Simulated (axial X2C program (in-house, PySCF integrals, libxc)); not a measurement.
# What spin–orbit coupling does to AtF

Computed with an axial X2C code built on PySCF integrals. Spin-free means the one-electron spin-free X2C Hamiltonian; two-component (2c) means X2C with spin–orbit coupling and atomic mean-field two-electron Coulomb and Gaunt terms, so the difference of the two also holds small scalar two-electron terms. Basis: At dyall-cv3z [12s14p10d5f1g], F dyall-av3z [7s6p3d2f] (cores contracted in-house); Gaussian nuclei, density fitting, unrestricted open shells. Masses: At 209.987 u, F 18.998 u.

Spin-free state: M_S = 0, Λ = 0 (closed shell); fragments At + F.

```json
{"level": "PBE0", "Re (Å)": "1.996", "ωe (cm⁻¹)": "592.1", "De (eV)": "2.872", "μ (D)": "-2.45"}
{"level": "HF", "Re (Å)": "1.964", "ωe (cm⁻¹)": "642.5", "De (eV)": "0.783", "μ (D)": "-2.79"}
{"level": "MP2", "Re (Å)": "2.006", "ωe (cm⁻¹)": "585.6", "De (eV)": "3.172", "μ (D)": "n/a"}
{"level": "CCSD", "Re (Å)": "1.999", "ωe (cm⁻¹)": "593.2", "De (eV)": "2.718", "μ (D)": "n/a"}
{"level": "CCSD(T)", "Re (Å)": "2.009", "ωe (cm⁻¹)": "576.5", "De (eV)": "2.876", "μ (D)": "n/a"}
{"level": "r2SCAN", "Re (Å)": "2.007", "ωe (cm⁻¹)": "576.9", "De (eV)": "2.970", "μ (D)": "-2.36"}
```

Correlated methods: 14 electrons correlated (number of frozen shells: At 5 s, 4 p, 3 d, 1 f; F 1 s), 230 virtual spin orbitals or spinors in MP2, 88 natural virtuals in coupled cluster.

Dipoles are positive if F is the positive end.

Two-component determinant lowest at the distance of the search:

Ω = 0 (closed shell); fragments At + F.

| level | Re (Å) | ωe (cm⁻¹) | De (eV) | μ (D) |
| --- | --- | --- | --- | --- |
| PBE0 | 2.050 | 522.4 | 2.646 | -3.12 |
| HF | 2.016 | 564.5 | 0.492 | -3.54 |
| MP2 | 2.056 | 525.9 | 2.921 | n/a |
| CCSD | 2.048 | 530.8 | 2.447 | n/a |
| CCSD(T) | 2.060 | 515.0 | 2.608 | n/a |
| r2SCAN | 2.058 | 512.9 | 2.860 | -2.95 |

Question: From the two tables, how do the constants change at the CCSD(T) level (2c against spin-free)?

Answer: At the CCSD(T) level Re rises by 0.051 Å and ωe goes down by 61.5 cm⁻¹; De changes by -0.268 eV.

The state is one determinant whose occupation by symmetry is held fixed; it was picked as the lowest of a PBE0 search that is not exhaustive. The closed shell is kept restricted, so the energy runs too high when the bond is stretched far. De is counted from the lowest determinant-based energies of the atoms at the same level, without counterpoise correction. Coupled cluster ran in a truncated set of natural virtual spinors; the MP2 energy of the rest was added. (T) has no such correction and the atoms are truncated less, which lowers De at CCSD(T) by a hundredth of an eV or more. In 2c an atomic determinant is not the ground J level, so De misses part of the atomic spin–orbit lowering. This holds for PBE0, r2SCAN. Without a current term, density functionals place determinants with orbital angular momentum somewhat too high. With the outer-core shells frozen, correlated bond lengths of heavy atoms tend to come out a few hundredths of an ångström too long.

Time and hardware: 10 timed runs behind this (inputs of 2 atoms) took 2.9 to 43 s of wall time each (median 7.2 s), on one thread of Arm Neoverse V1. The hosts were shared with other jobs, which can slow a run.
